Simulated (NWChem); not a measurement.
```
       SMILES  formula       geometry optimised at
-  ----------  -------  --------------------------
A  C[O][AlH2]   CH5AlO               PBE0/def2-SVP
B      [BeH2]     BeH2  B3LYP/6-31G* (spherical d)
C  C[O][BiH2]   CH5BiO               PBE0/def2-SVP
D      [ZnH2]     ZnH2  B3LYP/6-31G* (spherical d)
```

### Question
Rank by lowest singlet excitation energy, lowest first, as NWChem gives it at B3LYP/def2-SVPD, TDA; def2 core potentials past Kr. Flexible species stand in one conformer each, which need not be the lowest.

### Answer
C (4.43 eV), A (5.41 eV), D (5.76 eV), B (6.21 eV)
